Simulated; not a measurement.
U84+, 8 electrons, occupied as 1s1 2s2 2p4 3p1 (not the ground configuration).

Method: scalar-relativistic Kohn-Sham, PBE, spin-polarised, spherical densities, point nucleus; open shells are filled with parallel spins first (spin-orbit coupling, left out, can overturn this in heavy ions); computed with a radial shooting solver on a logarithmic mesh with Libxc functionals.

Energy parts (eV):
| part | energy |
|---|---|
| total | -325168.59 |
| kinetic | 399999.53 |
| electron-nucleus | -737030.35 |
| Hartree | 15110.28 |
| exchange-correlation | -3248.06 |

Orbitals (lengths in bohr, moments of r in powers of bohr; <r^-3> diverges for s and p1/2):
| orbital | occ. | eigenvalue (eV) | <r> | <r^2> | <r^4> | <r^-3> |
|---|---|---|---|---|---|---|
| 1s up | 1 | -127493.9 | 0.01354 | 0.0002574 | 1.890e-07 | - |
| 1s down | 0 | -126865.1 | 0.01357 | 0.0002587 | 1.909e-07 | - |
| 2s up | 1 | -31058.86 | 0.05559 | 0.003672 | 0.00002334 | - |
| 2s down | 1 | -30926.07 | 0.05573 | 0.003689 | 0.00002356 | - |
| 2p up | 3 | -27449.01 | 0.05132 | 0.003214 | 0.00002027 | 52100 |
| 2p down | 1 | -27322.97 | 0.05147 | 0.003233 | 0.00002049 | 51480 |
| 3s up | 0 | -12904.98 | 0.1333 | 0.02032 | 0.0006059 | - |
| 3s down | 0 | -12838.36 | 0.1335 | 0.02038 | 0.0006096 | - |
| 3p up | 1 | -11850.01 | 0.1335 | 0.02064 | 0.0006448 | 15740 |
| 3p down | 0 | -11784.40 | 0.1337 | 0.02071 | 0.0006494 | 15600 |
| 3d up | 0 | -11190.92 | 0.1179 | 0.01599 | 0.0004181 | 1862 |
| 3d down | 0 | -11140.03 | 0.1180 | 0.01601 | 0.0004192 | 1856 |
| 4p up | 0 | -6531.133 | 0.2510 | 0.07163 | 0.007148 | 6613 |
| 4f up | 0 | -6142.693 | 0.2081 | 0.04824 | 0.003434 | 245.6 |

The highest occupied level is 3p up at -11850.0 eV. The configuration is held as typed, so some empty levels lie below it. Spin moment in Bohr magnetons: 4. The density falls to 0.001 e/bohr^3 at r = 0.40 bohr.

Cost: the run behind this took 0.12 s of wall time on one thread (processor not recorded).
